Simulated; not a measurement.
`CB(O)CO` + CH₄ → `CB(C)CO` + H₂O  (formal exchange of groups at a B–O bond)

Isolated molecules relaxed with PBE0-D4/def2-TZVP; ΔE leaves out vibrations. CCSD(T)/CBS is the MP2 limit (def2-TZVPP, def2-QZVPP) plus CCSD(T) − MP2 in def2-TZVPP, frozen cores. This one scheme is used for every species. DFT in def2-TZVPP. B3LYP here is the variant with VWN-RPA as its local correlation; programs differ in this. Each species was taken in one conformer, which may not be the lowest.

Is it downhill or uphill in electronic energy at CCSD(T)/CBS, and by how much? (Best estimate.)

The calculation gave: Uphill: ΔE = +132.6 kJ/mol.

What do these levels give: B3LYP-D4, ωB97X-V, B3LYP, MP2/def2-TZVPP, CCSD/def2-TZVPP, SCS-MP2/def2-QZVPP? (Best estimate.)

The program gave: B3LYP-D4 140.4, ωB97X-V 137.8, B3LYP 144.3, MP2/def2-TZVPP 137.0, CCSD/def2-TZVPP 138.6, SCS-MP2/def2-QZVPP 137.1 kJ/mol.

Largest T1 diagnostic among the species: 0.012.

The D4 term adds −3.9 kJ/mol with B3LYP and −2.3 kJ/mol with PBE0; it sums over pairs of atoms, weighted by their polarisabilities, and B3LYP, whose exchange is more repulsive, gets the larger term. In def2-TZVPP, CCSD(T) changes the Hartree–Fock value by −10.6 kJ/mol (the triples alone add −0.3 kJ/mol) and MP2 changes it by −11.8 kJ/mol.

Wall times of runs on species here (3 to 14 atoms): PBE0-D4/def2-TZVP vibrational analysis (2 runs), 0.8 to 1.7 s each on 2 threads; CCSD(T)/def2-TZVPP single point (4 runs), 0.3 s to 6.5 min each on 2 to 4 threads. They ran on Arm Neoverse N1 or Arm Neoverse V1 (where recorded). Some hosts were shared, and the program was a development build.
